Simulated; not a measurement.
Basis sets compared for trans-Ge(NCMe)2Cl4 (C4H6Cl4GeN2). The state is a singlet with charge 0. Geometry PBE-D4/def2-SVP. The program on 4 threads of Arm Neoverse V1 on a shared host; times are rough, and most runs start from earlier orbitals.

```xyz
17

Ge   -0.006    0.007    0.006
N     1.670    1.284    0.293
C     2.606    1.959    0.441
C     3.772    2.799    0.626
H     4.088    2.779    1.688
H     3.535    3.843    0.339
H     4.606    2.432   -0.005
N    -1.680   -1.273   -0.284
C    -2.608   -1.957   -0.440
C    -3.763   -2.809   -0.634
H    -3.990   -2.898   -1.715
H    -4.642   -2.377   -0.115
H    -3.563   -3.818   -0.223
Cl   -1.203    1.237    1.462
Cl    1.194   -1.221   -1.453
Cl    0.704   -1.302    1.696
Cl   -0.719    1.314   -1.684
```

The 6-31G sets use Cartesian d functions.

Binding counts from free atoms (Ge triplet, N quartet, C triplet, H doublet, Cl doublet) in the same basis, without a counterpoise term.

```csv
level,functions,energy (Eh),HOMO (eV),LUMO (eV),binding per atom (eV),wall time
HF/STO-3G,90,-4130.8362,-8.14,5.99,3.20,0.9 s
HF/6-31G,147,-4176.7495,-10.42,1.53,2.43,3 s
PBE-D4/def2-SVP,218,-4181.0455,-5.10,-2.02,4.14,4.3 s
PBE0-D4/def2-SVP,218,-4181.2636,-6.56,-1.16,4.02,7.5 s
```

(1) Estimate the rows for PBE-D4/def2-TZVP, PBE0-D4/def2-TZVP (with forces).

Results:

(1) 
| level | functions | energy (Eh) | HOMO (eV) | LUMO (eV) | binding per atom (eV) | wall time |
| --- | --- | --- | --- | --- | --- | --- |
| PBE-D4/def2-TZVP | 418 | -4182.2443 | -5.51 | -2.45 | 4.10 | 10 s |
| PBE0-D4/def2-TZVP (with forces) | 418 | -4182.4501 | -6.88 | -1.54 | 3.99 | 42 s |
